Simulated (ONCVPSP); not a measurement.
# radium: one change to an ONCV potential, before and after

Ra, optimised norm-conserving Vanderbilt (ONCV), made with ONCVPSP 4.0.1 (PBE, scalar-relativistic). Core [Xe] 4f14 5d10, reference 6s2 6p6 7s2. Waves: 6s+7s: rc 2.85 bohr, ncon 5, nbas 8, qcut 3.9 1/bohr, 3 projectors, debl 1.5 Ha; 6p: rc 3.50 bohr, ncon 5, nbas 8, qcut 3.7 1/bohr, 1 projector; d scattering state at 0.34 Ha: rc 2.85 bohr, ncon 4, nbas 7, qcut 3.9 1/bohr, local. Local part: the d channel. Core correction: polynomial model core, fcfact 0.65.

In the d channel the program set the typed energies aside and used 0.050 Ha.

Change: d: nproj 1; local potential polynomial inside 2.60 bohr (lpopt 5, dvloc0 3 Ha).

Cutoffs: the cutoffs (Ha) at which the residual kinetic energy of the hardest occupied pseudo-wave falls to 1 and 0.1 mHa per electron; they do not see the model core or the augmentation charge, which bear on the density cutoff. Errors are all-electron minus pseudo energies relative to the spin-unpolarised reference configuration.

Q: Predict the effect on cutoff, ghosts and configuration errors.

A: The potential gets neither clearly harder nor softer (6.6 Ha and 12 Ha → 6.6 Ha and 12 Ha); of the 4 tests that both files solve, the error grows in 1 and shrinks in 1 by more than 15 % and 0.3 meV (median size 1.9 → 2.4 meV); the range in which the s phases agree widens (upper end 3.8 → at the end of the scan); neither file shows a bound ghost.

```tsv
quantity	base	changed
cutoff, loose	6.6 Ha	6.6 Ha
cutoff, tight	12 Ha	12 Ha
bound ghosts	none	none
GHOST(+) flags under 300 eV	none	s at 265.3 eV
error for 6s2 6p6 7s1, meV [ΔE 5.45 eV]	-1.0	-1.1
error for 6s2 6p6 7s0, meV [ΔE 15.59 eV]	-2.9	-3.7
error for 6s2 6p6 7s1.5, meV [ΔE 2.17 eV]	-0.4	-0.4
error for 6s2 6p6 7s0 7p1, meV [ΔE 8.50 eV]	+68	+12
s: phases at 2.90 bohr within 0.05 rad from the reference energy up to (Ha; the scan ends near 5)	3.8	to the end of the scan
p: phases at 3.55 bohr within 0.05 rad from the reference energy up to (Ha; the scan ends near 5)	0.0	0.3
d: phases at 2.90 bohr within 0.05 rad from the reference energy up to (Ha; the scan ends near 5)	n/a	n/a
rms error of d²Exc/dni dnj with the model core, mHa	1.35	1.35
```

Cost: of two timed runs behind this, the shorter needed 6.2 s of wall time and the longer 7.2 s, on one thread (processor not recorded).
